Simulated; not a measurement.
One start relaxed at several levels (unnamed code in def2-TZVP with def2 ECPs; the program runs unrestricted): NbC, multiplicity 4.

```xyz
2

Nb     0.0329     0.0352    -1.2115
C     -0.0329    -0.0352     1.2115
```
Charge 0, spin multiplicity 4.

Bonds are judged by distance (1.2 times the sum of covalent radii, 1.32 for bridging hydrogen, 1.5 where pieces are held stiffly; atoms across a flat four-ring of two O, N, S or halogen bridges, and doubly bridged s-block atoms, are not joined).

The multiplicity alone is fixed; the levels may sit in different spatial states. CCSD(T) was run as well and is left out as doubtful (T1 = 0.079).

| level | first stationary point | lowering from it (kcal/mol) | final structure | point group | C–Nb bonds (Å) | lowest mode (cm⁻¹) | rough cost (core-s, shared machine) |
|---|---|---|---|---|---|---|---|
| PBE | minimum | 0.0 | same bonds | C∞v | 1.762 | 970 | 40 |
| r2SCAN | minimum | 0.0 | same bonds | C∞v | 1.752 | 987 | 100 |
| B3LYP (VWN5) | minimum | 0.0 | same bonds | C∞v | 1.756 | 983 | 60 |
| PBE0 | minimum | 0.0 | same bonds | C∞v | 1.742 | 1009 | 60 |

Spin–orbit coupling is left out, which matters for heavy atoms.
PBE: At this level the state lies 5.22 kcal/mol above the end found at multiplicity 2, a state with doubts of its own.
PBE, B3LYP (VWN5): At the end point <S²> = 3.77.
r2SCAN: At this level the state lies 0.91 kcal/mol above the end found at multiplicity 2, a state with doubts of its own.
r2SCAN: At the end point <S²> = 3.79.
B3LYP (VWN5): At this level the state lies 4.67 kcal/mol above the end found at multiplicity 2, a state with doubts of its own.
PBE0: At this level the state lies 4.23 kcal/mol above the end found at multiplicity 2, a state with doubts of its own.
PBE0: At the end point <S²> = 3.78.
